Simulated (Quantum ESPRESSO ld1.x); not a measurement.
Rn2+, configuration [Hg] 6p4 (the NIST ground configuration).

Calculated with ld1.x of Quantum ESPRESSO 7.5: scalar-relativistic Kohn-Sham, LDA (Slater exchange, VWN5 correlation), spin-polarised, spherical densities, point nucleus; open shells are filled with parallel spins first.

Energy parts (hartree):
part                      energy
total                 -23543.226
kinetic                27013.351
electron-nucleus      -59039.072
Hartree                 8889.297
exchange-correlation    -406.802

Orbitals (lengths in bohr, moments of r in powers of bohr; <r^-3> diverges for s and p1/2):
| orbital | occ. | eigenvalue (hartree) | <r^2> | <r^4> | <r^-3> |
|---|---|---|---|---|---|
| 1s up | 1 | -3623.39 | 0.0003151 | 2.781e-07 | - |
| 1s down | 1 | -3623.39 | 0.0003151 | 2.781e-07 | - |
| 2s up | 1 | -660.454 | 0.004752 | 0.00003934 | - |
| 2s down | 1 | -660.453 | 0.004752 | 0.00003934 | - |
| 2p up | 3 | -560.128 | 0.004121 | 0.00003378 | 35840 |
| 2p down | 3 | -560.127 | 0.004121 | 0.00003378 | 35840 |
| 3s up | 1 | -162.520 | 0.03049 | 0.001401 | - |
| 3s down | 1 | -162.519 | 0.03049 | 0.001401 | - |
| 3p up | 3 | -134.168 | 0.03199 | 0.001601 | 8466 |
| 3p down | 3 | -134.167 | 0.03199 | 0.001601 | 8466 |
| 3d up | 5 | -107.024 | 0.02653 | 0.001229 | 994.7 |
| 3d down | 5 | -107.023 | 0.02653 | 0.001229 | 994.7 |
| 4s up | 1 | -39.2761 | 0.1436 | 0.02962 | - |
| 4s down | 1 | -39.2741 | 0.1436 | 0.02961 | - |
| 4p up | 3 | -29.9952 | 0.1657 | 0.04026 | 2143 |
| 4p down | 3 | -29.9931 | 0.1657 | 0.04025 | 2143 |
| 4d up | 5 | -19.8159 | 0.1834 | 0.05240 | 225.6 |
| 4d down | 5 | -19.8136 | 0.1834 | 0.05239 | 225.6 |
| 4f up | 7 | -8.71285 | 0.1963 | 0.07192 | 48.01 |
| 4f down | 7 | -8.71037 | 0.1963 | 0.07188 | 48.02 |
| 5s up | 1 | -8.15306 | 0.6598 | 0.6182 | - |
| 5s down | 1 | -8.14782 | 0.6596 | 0.6174 | - |
| 5p up | 3 | -5.43319 | 0.8518 | 1.057 | 450.1 |
| 5p down | 3 | -5.42719 | 0.8504 | 1.052 | 450.4 |
| 5d up | 5 | -2.43765 | 1.323 | 2.771 | 34.74 |
| 5d down | 5 | -2.42607 | 1.312 | 2.714 | 34.98 |
| 5f up | 0 | -0.24189 | 13.03 | 359.1 | 0.7568 |
| 5f down | 0 | -0.21400 | 16.33 | 571.9 | 0.6499 |
| 6s up | 1 | -1.52043 | 3.642 | 19.24 | - |
| 6s down | 1 | -1.47907 | 3.620 | 19.10 | - |
| 6p up | 3 | -0.94640 | 5.612 | 46.66 | 60.32 |
| 6p down | 1 | -0.90091 | 5.683 | 48.41 | 60.27 |
| 6d up | 0 | -0.40935 | 12.95 | 258.7 | 2.874 |
| 6d down | 0 | -0.37981 | 14.04 | 307.7 | 2.531 |
| 7s up | 0 | -0.43781 | 18.60 | 487.9 | - |
| 7s down | 0 | -0.42153 | 19.45 | 533.6 | - |
| 7p up | 0 | -0.29848 | 29.62 | 1250 | 12.54 |
| 7p down | 0 | -0.28964 | 31.03 | 1371 | 11.85 |

The highest occupied level is 6p down at -24.515 eV. Spin moment in Bohr magnetons: 2.

Run time: the calculation behind this took 1.8 s of wall time on one thread (processor not recorded).
